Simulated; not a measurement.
Ds I, configuration [Rn] 5f14 6d9 7s1 (a chosen configuration; the ground configuration is not known).

Method: scalar-relativistic Kohn-Sham, exchange-only r2SCAN, spin-polarised, spherical densities, finite nucleus; open shells are filled with parallel spins first (spin-orbit coupling, left out, can overturn this in heavy ions); meta-GGA in the generalised Kohn-Sham scheme; Fermi nuclear charge, rms radius 6.05 fm (estimated from 0.836 A^(1/3) + 0.57 fm); computed with a radial shooting solver on a logarithmic mesh with Libxc functionals.

Energy parts (eV):
total: -1215608.32
kinetic: 1584218.53
electron-nucleus: -3218093.39
Hartree: 435993.81
exchange: -17727.26

Orbitals (lengths in bohr, moments of r in powers of bohr; r(90%) holds 90 % of the orbital's charge):
| orbital | occ. | eigenvalue (eV) | <r^4> | r(90%) |
|---|---|---|---|---|
| 1s up | 1 | -183102.5 | 6.992e-08 | 0.0193 |
| 1s down | 1 | -183102.5 | 6.992e-08 | 0.0193 |
| 2s up | 1 | -36980.37 | 8.616e-06 | 0.0674 |
| 2s down | 1 | -36980.32 | 8.616e-06 | 0.0674 |
| 2p up | 3 | -28144.83 | 0.00001010 | 0.0700 |
| 2p down | 3 | -28144.79 | 0.00001010 | 0.0700 |
| 3s up | 1 | -9873.759 | 0.0003056 | 0.164 |
| 3s down | 1 | -9873.745 | 0.0003056 | 0.164 |
| 3p up | 3 | -7504.498 | 0.0004422 | 0.180 |
| 3p down | 3 | -7504.483 | 0.0004422 | 0.180 |
| 3d up | 5 | -6004.614 | 0.0003559 | 0.171 |
| 3d down | 5 | -6004.583 | 0.0003559 | 0.171 |
| 4s up | 1 | -2793.808 | 0.005723 | 0.339 |
| 4s down | 1 | -2793.763 | 0.005723 | 0.339 |
| 4p up | 3 | -2024.972 | 0.009099 | 0.381 |
| 4p down | 3 | -2024.934 | 0.009099 | 0.381 |
| 4d up | 5 | -1451.200 | 0.01112 | 0.402 |
| 4d down | 5 | -1451.153 | 0.01112 | 0.402 |
| 4f up | 7 | -911.0222 | 0.01029 | 0.396 |
| 4f down | 7 | -910.9761 | 0.01029 | 0.396 |
| 5s up | 1 | -705.8504 | 0.08572 | 0.663 |
| 5s down | 1 | -705.7467 | 0.08572 | 0.663 |
| 5p up | 3 | -453.7711 | 0.1534 | 0.768 |
| 5p down | 3 | -453.6786 | 0.1534 | 0.768 |
| 5d up | 5 | -246.3944 | 0.2679 | 0.885 |
| 5d down | 5 | -246.2952 | 0.2677 | 0.885 |
| 6s up | 1 | -118.8357 | 1.638 | 1.39 |
| 6s down | 1 | -118.5463 | 1.620 | 1.38 |
| 5f up | 7 | -55.4062 | 0.7623 | 1.14 |
| 5f down | 7 | -55.2370 | 0.7525 | 1.14 |
| 6p up | 3 | -53.3327 | 4.420 | 1.78 |
| 6p down | 3 | -52.6593 | 4.255 | 1.76 |
| 7s up | 1 | -8.0320 | 99.43 | 3.89 |
| 7s down | 0 | -5.9735 | 124.0 | 4.09 |
| 6d up | 5 | -5.4673 | 39.86 | 3.03 |
| 6d down | 4 | -4.0089 | 43.06 | 3.05 |

The highest occupied level is 6d down at -4.009 eV. The configuration is held as typed, so some empty levels lie below it. Spin moment in Bohr magnetons: 2. The spin density at the nucleus is 1286 e/bohr^3 (1s 6, 2s -2, 3s 3, 4s 4, 5s 2, 6s -41, 7s 1314). The electron density at the nucleus is 3.361e+07 e/bohr^3 (large components only).

Cost: the calculation behind this took 0.44 s (wall time) on one thread (processor not recorded).
